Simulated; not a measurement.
Reactions of CH₇BGeS, SMILES `CB[S][GeH3]`.

Computed with an electronic-structure code on PBE0-D4/def2-TZVP structures; ΔE is electronic, products minus reactants. CBS: MP2 limit from def2 TZ/QZ plus the TZ coupled-cluster correction, frozen cores. For Ge outer-core shells are correlated without core-valence functions, which leaves a few kJ/mol of doubt a bond. Scalar relativity is left out up to krypton. One conformer a species, not always the lowest.

Q: Order these by ΔE at CCSD(T)/CBS, lowest first. (An estimate is asked.)
A. `CB[S][GeH3]` + `NB(O)Cl` → `NB(Cl)[O][GeH3]` + `CBS`
B. `CB[S][GeH3]` + `O=COCO` → `CBOC=O` + `OC[S][GeH3]`
C. `CB[S][GeH3]` + `OB(F)O[SiH3]` → `COB(F)O[SiH3]` + `B[S][GeH3]`
D. `CB[S][GeH3]` + `CCSCN` → `CBSCC` + `NC[S][GeH3]`
E. `CB[S][GeH3]` + `Cl[SiH2][GeH2][Cl]` → `C[BH][GeH2][Cl]` + `Cl[SiH2][S][GeH3]`

A: B (-11.4 kJ/mol), D (-0.1 kJ/mol), A (+24.4 kJ/mol), E (+39.5 kJ/mol), C (+103.6 kJ/mol).

Largest T1 diagnostic: 0.015, for `CBOC=O`.

Wall times of runs on species here: PBE0-D4/def2-TZVP vibrational analysis (11 runs), 62 s to 4.2 min each. They ran on 2 to 4 threads of various Arm Neoverse and Intel Xeon processors (where recorded). Some shared hosts; development build.
